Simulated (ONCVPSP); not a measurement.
# Cutoff test, Ga (Z = 31), ONCV

| Property | Result |
| --- | --- |
| Element | Ga (Z = 31) |
| Generator | ONCVPSP 4.0.1 |
| Type | optimised norm-conserving Vanderbilt (ONCV) |
| Functional | PBE |
| Relativity | scalar-relativistic |
| Frozen core | [Ne] |
| Valence charge | 21 |
| Reference configuration | 3s2 3p6 3d10 4s2 4p1 |
| Partial waves | 3s+4s: rc 1.10 bohr, ncon 5, nbas 9, qcut 13.3 1/bohr, 2 projectors; 3p+4p: rc 1.00 bohr, ncon 3, nbas 7, qcut 15.7 1/bohr, 2 projectors; 3d: rc 1.00 bohr, ncon 4, nbas 8, qcut 13.1 1/bohr, local |
| Local potential | the d channel |
| Core correction | Teter function, fcfact 2.5, rcfact 1.05 |

Problem. For each optimised wave give the share of its norm inside rc, the residual kinetic energy above qcut (Ha) and the cutoffs (Ha) for errors of 10, 1, 0.1 and 0.01 mHa per electron.

Solution.

| wave | norm inside rc | residual KE | 10 mHa | 1 mHa | 0.1 mHa | 0.01 mHa |
| --- | --- | --- | --- | --- | --- | --- |
| 3s | 0.950 | 1.4e-06 | 49.0 | 62.5 | 72.9 | 81.0 |
| 4s | 0.046 | 5.2e-07 | 34.0 | 53.2 | 66.9 | 77.3 |
| 3p | 0.878 | 2.4e-08 | 44.1 | 55.5 | 64.8 | 72.6 |
| 4p | 0.016 | 1.1e-09 | 26.8 | 40.3 | 51.9 | 61.5 |
| 3d | 0.742 | 6.1e-04 | 71.2 | 82.8 | 213.9 | 278.9 |

The occupied waves need 83 Ha and 214 Ha for 1 and 0.1 mHa. Note: ghosts flagged at negative energy: s at -57.6 eV; no localised positive-energy state flagged. A true bound ghost makes a file unfit for plane-wave use. 1 of 4 tests not solved or not reliable.

Timing: the ONCVPSP run behind this took 2.6 s of wall time on one thread (processor not recorded).
